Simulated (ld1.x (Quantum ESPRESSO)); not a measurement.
# PBE RRKJ dataset for tin (Sn), fully relativistic all-electron reference.

ld1.x (Quantum ESPRESSO) 7.5 input, shortened:

```
&input
   title='Sn', zed=50., rel=2, dft='PBE', iswitch=3,
   config='[Kr] 4d10 5s2 5p2', rel_dist='average'
 /
 &inputp
   pseudotype=2, tm=.false., lloc=1,
   nlcc=.false.
 /
3
5S  1  0   2.00   0.00  1.85  1.85  0.0
4D  3  2  10.00   0.00  1.70  1.70  0.0
4P  2  1   6.00   0.00  1.00  1.00  0.0
 &test
   configts(1)='4p6 4d10 5s2 5p2'
 /
```

Open shells are filled in proportion to 2j + 1 (rel_dist='average').

Occupied shells without a wave of their own: 5p. They enter only through the test configuration that unscreens the potential.

All-electron outer shells of the reference configuration (PBE, scalar-relativistic, ld1.x):

| shell | level (eV) | outermost node (bohr) | outermost maximum (bohr) |
| --- | --- | --- | --- |
| 3d | -473.43 | – | 0.25 |
| 4s | -133.93 | 0.40 | 0.74 |
| 4p | -89.70 | 0.41 | 0.79 |
| 4d | -25.84 | 0.39 | 0.88 |
| 5s | -10.55 | 0.98 | 2.01 |
| 5p | -3.69 | 1.09 | 2.55 |

Question: Is a potential produced?

Answer: No. ld1.x (Quantum ESPRESSO) 7.5 stopped with "compute_phi: phi has nodes before r_c": the RRKJ expansion in Bessel functions gave a pseudo-wave with a node inside its radius. Before that it printed "This function has    1 nodes for 0 < r <    1.846".

The calculation behind this lasted 0.12 s of wall time on one thread (processor not recorded).
